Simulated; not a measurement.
Results of a calculation; reference values are marked as such.
Species: Pd+. Configuration: [Kr] 4d9.

Level of theory: scalar-relativistic Kohn-Sham, PBE, spin-polarised, spherical densities, finite nucleus; open shells are filled with parallel spins first (spin-orbit coupling, left out, can overturn this in heavy ions); Fermi nuclear charge, rms radius 4.5318 fm (a radial shooting solver on a logarithmic mesh with Libxc functionals).

Energy parts (hartree):
| part | energy |
|---|---|
| total | -5045.46550 |
| kinetic | 5233.22123 |
| electron-nucleus | -12173.77169 |
| Hartree | 2038.66187 |
| exchange-correlation | -143.57690 |

Orbitals (lengths in bohr, moments of r in powers of bohr):
| orbital | occ. | eigenvalue (hartree) | <r> |
|---|---|---|---|
| 1s up | 1 | -888.4728 | 0.03185 |
| 1s down | 1 | -888.4729 | 0.03185 |
| 2s up | 1 | -130.0778 | 0.1383 |
| 2s down | 1 | -130.0718 | 0.1383 |
| 2p up | 3 | -116.6660 | 0.1206 |
| 2p down | 3 | -116.6615 | 0.1206 |
| 3s up | 1 | -23.79388 | 0.3793 |
| 3s down | 1 | -23.79095 | 0.3793 |
| 3p up | 3 | -19.38528 | 0.3787 |
| 3p down | 3 | -19.38191 | 0.3787 |
| 3d up | 5 | -12.38330 | 0.3577 |
| 3d down | 5 | -12.37797 | 0.3576 |
| 4s up | 1 | -3.56449 | 0.9457 |
| 4s down | 1 | -3.53982 | 0.9452 |
| 4p up | 3 | -2.30776 | 1.041 |
| 4p down | 3 | -2.28205 | 1.040 |
| 4d up | 5 | -0.54871 | 1.456 |
| 4d down | 4 | -0.52422 | 1.467 |
| 5s up | 0 | -0.41089 | 2.882 |
| 5s down | 0 | -0.40010 | 2.914 |
| 5p up | 0 | -0.23269 | 3.754 |
| 5p down | 0 | -0.22637 | 3.809 |

The highest occupied level is 4d down at -14.265 eV. The density falls to 0.001 e/bohr^3 at r = 3.67 bohr. For comparison, the ionisation energy in NIST's Atomic Spectra Database is 19.4 eV (semi-empirical). In exact Kohn-Sham theory the highest level is minus the ionisation energy, but local and semilocal functionals leave it too shallow, through self-interaction and a potential that decays too fast; potentials with the right tail come closer.

Run time: the calculation behind this took 0.28 s on one thread (processor not recorded).
